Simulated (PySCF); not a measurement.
Isomers of C2H8BNO. Method used: PBE0-D3(BJ)/def2-SVP geometry optimisation, gas phase in PySCF. One conformer each; no zero-point energy, no entropy. No frequencies were run at this level. Point groups hold within 0.08 Å.

Problem. Order them by energy at this level, lowest first, and give relative energies in kJ/mol.
A. `[BH2-:1]1[CH2:2][O:3][CH2:4][NH2+:5]1` with N5–B1–C2–O3 -7°, B1–C2–O3–C4 34°, C2–O3–C4–N5 -48°, O3–C4–N5–B1 40°
B. `[CH2:1]=[CH:2][B@@H-:3]([NH3+:4])[OH:5]` with C1–C2–B3–N4 -2°, C2–B3–O5–H -12°
C. `[CH2:1]=[CH:2][O:3][BH2-:4][NH3+:5]` with C1–C2–O3–B4 -157°, C2–O3–B4–N5 87°
D. `[CH3:1][NH:2][B:3]([CH3:4])[OH:5]` with C1–N2–B3–C4 0°, N2–B3–O5–H 180°
E. `[NH3+][B@H-]1CCO1`

Solution. D (0.0), B (189.9), E (207.5), C (226.4), A (287.9).

As drawn, the lowest has an O–H bond and a B–O bond, which the highest lacks.

```json
{"SMILES": "CNB(C)O", "E (Eh)": "-235.51264", "E rel (kJ/mol)": "0.0", "dipole (D)": "0.72", "point group": "Cs", "A, B, C (MHz)": "7629, 3662, 2554"}
{"SMILES": "C=C[B@@H-]([NH3+])O", "E (Eh)": "-235.44031", "E rel (kJ/mol)": "189.9", "dipole (D)": "4.49", "point group": "C1", "A, B, C (MHz)": "6966, 3718, 2725"}
{"SMILES": "[NH3+][B@H-]1CCO1", "E (Eh)": "-235.43360", "E rel (kJ/mol)": "207.5", "dipole (D)": "5.33", "point group": "C1", "A, B, C (MHz)": "8919, 4290, 3503"}
{"SMILES": "C=CO[BH2-][NH3+]", "E (Eh)": "-235.42640", "E rel (kJ/mol)": "226.4", "dipole (D)": "5.82", "point group": "C1", "A, B, C (MHz)": "12055, 2688, 2453"}
{"SMILES": "[BH2-]1COC[NH2+]1", "E (Eh)": "-235.40299", "E rel (kJ/mol)": "287.9", "dipole (D)": "4.46", "point group": "C1", "A, B, C (MHz)": "6959, 6648, 3884"}
```

Problem. How do the relative energies change in single points at B3LYP/pcSseg-2 (no added dispersion term) on the same geometries?

Solution. 
```
             SMILES  PBE0-D3(BJ)/def2-SVP (kJ/mol)  B3LYP/pcSseg-2 (kJ/mol)  shift
            CNB(C)O                            0.0                      0.0    0.0
C=C[B@@H-]([NH3+])O                          189.9                    178.6  -11.3
  [NH3+][B@H-]1CCO1                          207.5                    232.1  +24.6
   C=CO[BH2-][NH3+]                          226.4                    218.0   -8.4
  [BH2-]1COC[NH2+]1                          287.9                    314.9  +27.0
```

Each column counts from its own lowest isomer. The lowest isomer stays, but the order above it changes; the largest shift is 27.0 kJ/mol.

Wall times with 13 atoms in the input: PBE0-D3(BJ)/def2-SVP geometry optimisation (5 runs), 20 to 50 s each; B3LYP/pcSseg-2 NMR shielding (5 runs), 34 to 53 s each. They ran on one thread of Arm Neoverse V1. This isn't a like-for-like benchmark. The hosts were shared, so the times are rough.
